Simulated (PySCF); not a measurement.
CH4OZn, charge +1, doublet, geometry from GFN2-xTB (such geometries of metal compounds can be far from the true shape) (a state made from the parent by changing its charge; the spin is typed, not shown lowest); B3LYP/def2-SVP, COSMO(2-propanol) in PySCF.

PySCF was given this input:
```python
from pyscf import gto, scf, dft, solvent

mol = gto.M(
    atom='''
Zn   -0.067139    0.016418    0.228541
C    -0.090452    1.602715   -1.123459
H    -0.856680    2.304446   -0.795699
H    -0.328611    1.060012   -2.041526
H     0.927046    1.993728   -1.072832
O     0.323486   -1.660281    0.331605
H     0.227245   -2.184769    1.141737
''',
    basis='def2-svp',
    charge=1,
    spin=1,
    verbose=4,
)

mf = dft.UKS(mol)
mf.xc = 'b3lyp'
mf = mf.PCM()
mf.with_solvent.method = 'COSMO'
mf.with_solvent.eps = 19.264
mf.kernel()
```

What the program printed (banner, timings and long lists left out):

```
PySCF version 2.14.0

[INPUT] verbose = 4
[INPUT] num. atoms = 7
[INPUT] num. electrons = 47
[INPUT] charge = 1
[INPUT] spin (= nelec alpha-beta = 2S) = 1
[INPUT] symmetry False subgroup None
[INPUT] Mole.unit = angstrom
[INPUT] Symbol           X                Y                Z      unit          X                Y                Z       unit  Magmom
[INPUT]  1 Zn    -0.067139000000   0.016418000000   0.228541000000 AA   -0.126874322277   0.031025523513   0.431879898234 Bohr   0.0
[INPUT]  2 C     -0.090452000000   1.602715000000  -1.123459000000 AA   -0.170929507419   3.028692405732  -2.123029822178 Bohr   0.0
[INPUT]  3 H     -0.856680000000   2.304446000000  -0.795699000000 AA   -1.618890576392   4.354771808849  -1.503653187590 Bohr   0.0
[INPUT]  4 H     -0.328611000000   1.060012000000  -2.041526000000 AA   -0.620984791519   2.003132368752  -3.857925016179 Bohr   0.0
[INPUT]  5 H      0.927046000000   1.993728000000  -1.072832000000 AA    1.751863044874   3.767599886877  -2.027358657669 Bohr   0.0
[INPUT]  6 O      0.323486000000  -1.660281000000   0.331605000000 AA    0.611299945131  -3.137476379819   0.626642631536 Bohr   0.0
[INPUT]  7 H      0.227245000000  -2.184769000000   1.141737000000 AA    0.429430813177  -4.128615055440   2.157570236283 Bohr   0.0

nuclear repulsion = 169.770769027898
number of shells = 35
number of NR pGTOs = 149
number of NR cGTOs = 79
basis = def2-svp
ecp = {}

******** <class 'pyscf.solvent._attach_solvent.PCMUKS'> ********
method = PCMUKS
initial guess = minao
damping factor = 0
level_shift factor = 0
DIIS = <class 'pyscf.scf.diis.CDIIS'>
diis_start_cycle = 1
diis_space = 8
diis_damp = 0
SCF conv_tol = 1e-09
SCF conv_tol_grad = None
SCF max_cycles = 50
direct_scf = True
direct_scf_tol = 1e-13
number electrons alpha = 24  beta = 23
XC library pyscf.dft.libxc version 7.1.2
    S. Lehtola, C. Steigemann, M. J. T. Oliveira, and M. A. L. Marques,  SoftwareX 7, 1–5 (2018)
XC functionals = b3lyp
    P. J. Stephens, F. J. Devlin, C. F. Chabalowski, and M. J. Frisch,  J. Phys. Chem. 98, 11623 (1994)
radial grids:
    Treutler-Ahlrichs [JCP 102, 346 (1995); DOI:10.1063/1.469408] (M4) radial grids

becke partition: Becke, JCP 88, 2547 (1988); DOI:10.1063/1.454033
pruning grids: <function nwchem_prune>
grids dens level: 3
symmetrized grids: False
atomic radii adjust function: <function treutler_atomic_radii_adjust>
small_rho_cutoff = 0
******** <class 'pyscf.solvent.pcm.PCM'> (In testing) ********

WARN: PCM is an experimental feature. It is still in testing.
Features and APIs may be changed in the future.

lebedev_order = 29 (302 grids per sphere)
eps = 19.264
frozen = False
Set gradient conv threshold to 3.16228e-05
tot grids = 88072
PCM E_diel = -0.00312871184978421
Solvent Energy = -0.00312871184978421
init E= -1894.41196232573

PCM E_diel = -0.174733575828034
Solvent Energy = -0.174733575828034
cycle= 1 E= -1894.4192806289  delta_E= -0.00732  |g|= 0.722  |ddm|= 1.93
PCM E_diel = -0.204732708852072
Solvent Energy = -0.204732708852072
cycle= 2 E= -1893.14493639209  delta_E= 1.27  |g|= 1.76  |ddm|= 1.93
PCM E_diel = -0.155970165184448
Solvent Energy = -0.155970165184448
cycle= 3 E= -1894.55874936441  delta_E= -1.41  |g|= 0.328  |ddm|= 1.68
PCM E_diel = -0.14794616302746
Solvent Energy = -0.14794616302746
cycle= 4 E= -1894.60278984704  delta_E= -0.044  |g|= 0.101  |ddm|= 0.268
PCM E_diel = -0.143288890814194
Solvent Energy = -0.143288890814194
cycle= 5 E= -1894.60624454881  delta_E= -0.00345  |g|= 0.0273  |ddm|= 0.115
PCM E_diel = -0.14221495594601
Solvent Energy = -0.14221495594601
cycle= 6 E= -1894.60663368192  delta_E= -0.000389  |g|= 0.0136  |ddm|= 0.0381
PCM E_diel = -0.141983458287596
Solvent Energy = -0.141983458287596
cycle= 7 E= -1894.60675966403  delta_E= -0.000126  |g|= 0.00715  |ddm|= 0.0236
PCM E_diel = -0.141669400842007
Solvent Energy = -0.141669400842007
cycle= 8 E= -1894.60681921308  delta_E= -5.95e-05  |g|= 0.00336  |ddm|= 0.0231
PCM E_diel = -0.141462182006736
Solvent Energy = -0.141462182006736
cycle= 9 E= -1894.60683369503  delta_E= -1.45e-05  |g|= 0.000984  |ddm|= 0.0145
PCM E_diel = -0.141416143411559
Solvent Energy = -0.141416143411559
cycle= 10 E= -1894.60683473592  delta_E= -1.04e-06  |g|= 0.000113  |ddm|= 0.00385
PCM E_diel = -0.141409055171637
Solvent Energy = -0.141409055171637
cycle= 11 E= -1894.60683475137  delta_E= -1.54e-08  |g|= 3.01e-05  |ddm|= 0.000493
PCM E_diel = -0.141409052708118
Solvent Energy = -0.141409052708118
cycle= 12 E= -1894.60683475187  delta_E= -5.02e-10  |g|= 1.86e-05  |ddm|= 9.78e-05
PCM E_diel = -0.141411104070909
Solvent Energy = -0.141411104070909
Extra cycle  E= -1894.60683475162  delta_E= 2.48e-10  |g|= 3.29e-05  |ddm|= 4.14e-05
converged SCF energy = -1894.60683475162  <S^2> = 0.75491914  2S+1 = 2.0049131
```
